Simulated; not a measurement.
Reactions of AlBrH₄OSSi (`[SiH3][O][Al]([SH])[Br]`).

Program: an electronic-structure code. Geometries: PBE0-D4/def2-TZVP. ΔE: electronic, gas phase. CBS: MP2 limit from def2 TZ/QZ plus the TZ coupled-cluster correction, frozen cores. This one scheme is used for every species, atoms too. For atomizations the MP2-based limit and the directly extrapolated one differ by several kJ/mol either way, and by 10 to 25 for some Ge, Se and Sn compounds, so smaller differences from it don't rank the levels. DFT in def2-TZVPP. Open shells (•) are unrestricted, without spin–orbit coupling. Spin–orbit coupling would lower the free atoms: a little for Al, O, S, Si; clearly for Br. Bonds to Br are less sure, by a few kJ/mol each and by 10 to 20 or more in all where they break to atoms, as the def2 sets lack core-valence functions. Scalar relativity is left out up to krypton. One conformer a species, not always the lowest.

```tsv
reaction	CCSD(T)/def2-SVP (eV)	ωB97X-V (eV)	revPBE-D4 (eV)	B97M-V (eV)	CCSD(T)/CBS(def2) (eV)
`[SiH3][O][Al]([SH])[Br]` + `CBCl` → `[SH][AlH][Br]` + `CB(Cl)O[SiH3]`	-0.02	0.12	0.04	0.03	0.16
`[SiH3][O][Al]([SH])[Br]` + `[SiH]S` → `[SH][Al]([SH])[Br]` + `[SiH]O[SiH3]`	0.39	0.28	0.33	0.35	0.31
`[SiH3][O][Al]([SH])[Br]` + HCl → `[SH][Al]([Cl])[Br]` + silanol	0.06	-0.01	-0.08	-0.02	0.00
`[SiH3][O][Al]([SH])[Br]` + CH₃OH → `C[O][Al]([SH])[Br]` + silanol	0.27	0.24	0.21	0.25	0.26
`[SiH3][O][Al]([SH])[Br]` → `[SiH3][O][Al][SH]`• + Br•	4.38	4.63	4.32	4.59	4.74
`[SiH3][O][Al]([SH])[Br]` → Al• + Br• + 4 H• + O• + S• + Si•	28.77	31.28	30.21	31.33	31.35
`[SiH3][O][Al]([SH])[Br]` + H₂O → `[OH][Al]([Br])[O][SiH3]` + H₂S	-0.29	-0.23	-0.12	-0.22	-0.19
`[SiH3][O][Al]([SH])[Br]` + NH₃ → `[NH2][Al]([SH])[O][SiH3]` + HBr	0.72	0.73	0.74	0.73	0.76
`[SiH3][O][Al]([SH])[Br]` → `[SiH3][O][Al][Br]`• + `[SH]`•	3.92	4.20	3.92	4.21	4.23
```

Largest T1 diagnostic: 0.018, for Al•.

Wall times of runs on species here (2 to 11 atoms): revPBE-D4/def2-TZVPP single point (21 runs), 0.15 to 3.8 s each; PBE-D4/def2-TZVPP single point (21 runs), 0.2 to 4 s each; PBE0-D4/def2-TZVPP single point (21 runs), 0.2 to 8.6 s each; B97M-V/def2-TZVPP single point (21 runs), 0.55 to 17 s each; PBE0-D4/def2-TZVP relaxation (21 runs), 0.6 s to 2 min each; PBE0-D4/def2-TZVP vibrational analysis (21 runs), 0.8 s to 3.2 min each. They ran on 2 to 4 threads of various AMD EPYC, Arm Neoverse and Intel Xeon processors (where recorded). Some hosts were shared, so the times are rough. The program was a development build.
